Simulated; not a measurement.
Computed with an electronic-structure code on PBE0-D4/def2-TZVP structures; ΔE is electronic, products minus reactants. CCSD(T)/CBS is the MP2 limit (def2-TZVPP, def2-QZVPP) plus CCSD(T) − MP2 in def2-TZVPP, frozen cores. Double bonds are as drawn, so ΔE can hold a change between cis and trans. DFT in def2-TZVPP. B3LYP here is the variant with VWN-RPA as its local correlation; programs differ in this. Elements past krypton have def2 core potentials. For Ga, Sn outer-core shells are correlated without core-valence functions, which leaves a few kJ/mol of doubt a bond. Scalar relativity is left out up to krypton. Each species was taken in one conformer, which may not be the lowest.

Consider the redistribution: `[SiH3][BH][GaH2]` + `[AlH2]/[CH]=[CH]/[SnH3]` → `[AlH2]/[CH]=C/B[SiH3]` + `[GaH2][SnH3]`.

Task: Is it downhill or uphill in electronic energy at CCSD(T)/CBS, and by how much? (Best estimate.)

Result: The calculation gave: Downhill: ΔE = -92.9 kJ/mol.

Task: What do these levels give: r2SCAN-D4, B3LYP-D4, ωB97X-V, ωB97M-V, PBE, r2SCAN, PBE0, HF/def2-TZVPP, MP2/def2-TZVPP, SCS-MP2/def2-TZVPP, MP2/def2-QZVPP, MP2/CBS(def2)? (Estimate.)

Result: Computed: r2SCAN-D4 -96.7, B3LYP-D4 -101.4, ωB97X-V -95.0, ωB97M-V -98.4, PBE -98.3, r2SCAN -96.9, PBE0 -101.7, HF/def2-TZVPP -108.2, MP2/def2-TZVPP -95.0, SCS-MP2/def2-TZVPP -94.6, MP2/def2-QZVPP -95.8, MP2/CBS(def2) -96.4 kJ/mol.

Largest T1 diagnostic among the species: 0.015.

From PBE to PBE0 (25 % exact exchange), in def2-TZVPP and without D4, ΔE moves by −3.4 kJ/mol. In def2-TZVPP, CCSD(T) changes the Hartree–Fock value by +16.6 kJ/mol (the triples alone add +1.5 kJ/mol) and MP2 changes it by +13.2 kJ/mol.

Wall times of runs on species here (7 to 13 atoms): PBE0-D4/def2-TZVPP single point (4 runs), 1.3 to 3.4 s each on 2 to 4 threads; B97M-V/def2-TZVPP single point (2 runs), 3.8 to 7 s each on 2 threads; MP2/def2-QZVPP single point (4 runs), 9 to 24 s each on 2 to 4 threads; PBE0-D4/def2-TZVP vibrational analysis (2 runs), 43 to 66 s each on 2 threads. They ran on various AMD EPYC and Arm Neoverse processors. The hosts were shared, so the times are rough. The program was a development build.
